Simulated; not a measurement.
Reactions of `C[SiH](N)BF`.

Calculated with an electronic-structure code (gas phase, PBE0-D4/def2-TZVP geometries, no zero-point term in ΔE). CCSD(T)/CBS is the MP2 limit (def2-TZVPP, def2-QZVPP) plus CCSD(T) − MP2 in def2-TZVPP, frozen cores. This one scheme is used for every species. Triplets are unrestricted, without spin–orbit coupling. def2 core potentials past Kr. For Ge, Se, Sn outer-core shells are correlated without core-valence functions, which leaves a few kJ/mol of doubt a bond. Scalar relativity is left out up to krypton. One conformer a species, not always the lowest.

```json
{"reaction": "`C[SiH](N)BF` + `CC[SeH]` → `CC[Se]BF` + `C[SiH2]N`", "CCSD(T)/CBS(def2) (kJ/mol)": "?"}
{"reaction": "`C[SiH](N)BF` + `N[CH2][GeH2][NH2]` → `C[SiH](N)[GeH2][NH2]` + `NCBF`", "CCSD(T)/CBS(def2) (kJ/mol)": "-72"}
{"reaction": "`C[SiH](N)BF` + `[OH][Sn][SH]` → `C[S][Sn][OH]` + `N[SiH2]BF`", "CCSD(T)/CBS(def2) (kJ/mol)": "59"}
{"reaction": "`C[SiH](N)BF` + CH₃NH₂ → `CN[SiH](C)N` + `BF`", "CCSD(T)/CBS(def2) (kJ/mol)": "-102"}
{"reaction": "`C[SiH](N)BF` + `B[SiH2]O` → `B[SiH2]OBF` + `C[SiH2]N`", "CCSD(T)/CBS(def2) (kJ/mol)": "?"}
{"reaction": "`C[SiH](N)BF` → `NC[SiH2]BF`", "CCSD(T)/CBS(def2) (kJ/mol)": "140"}
{"reaction": "`C[SiH](N)BF` + BH₃ → `B[SiH](C)BF` + NH₃", "CCSD(T)/CBS(def2) (kJ/mol)": "54"}
{"reaction": "`C[SiH](N)BF` + `[NH2][SnH]([F])[Cl]` → `C[NH][SnH]([F])[Cl]` + `N[SiH2]BF`", "CCSD(T)/CBS(def2) (kJ/mol)": "85"}
{"reaction": "`C[SiH](N)BF` + `[AlH2][CH2]OCS` → `FBOCS` + `C[SiH](N)[CH2][AlH2]`", "CCSD(T)/CBS(def2) (kJ/mol)": "?"}
{"reaction": "`C[SiH](N)BF` → `N[SiH2]BF` + `[CH2]` (triplet)", "CCSD(T)/CBS(def2) (kJ/mol)": "479"}
```

(1) Fill in the missing values. (Best estimate.)

Largest T1 diagnostic: 0.017, for `[OH][Sn][SH]`.

Answers

(1) The calculation gave: `C[SiH](N)BF` + `CC[SeH]` → `CC[Se]BF` + `C[SiH2]N`: -114.6 kJ/mol; `C[SiH](N)BF` + `B[SiH2]O` → `B[SiH2]OBF` + `C[SiH2]N`: -188.7 kJ/mol; `C[SiH](N)BF` + `[AlH2][CH2]OCS` → `FBOCS` + `C[SiH](N)[CH2][AlH2]`: -296.2 kJ/mol.

Wall times of runs on species here (3 to 15 atoms): PBE0-D4/def2-TZVPP single point (25 runs), 0.3 to 6 s each on 2 to 4 threads, plus one NVIDIA H100 GPU for one of the runs; CCSD(T)/def2-TZVPP single point (25 runs), 0.8 s to 19 min each on 2 to 4 threads, plus one NVIDIA H100 GPU for one of the runs. They ran on various AMD EPYC, Arm Neoverse and Intel Xeon processors (where recorded). Some hosts and some GPUs were shared, so the times are rough. The program was a development build.
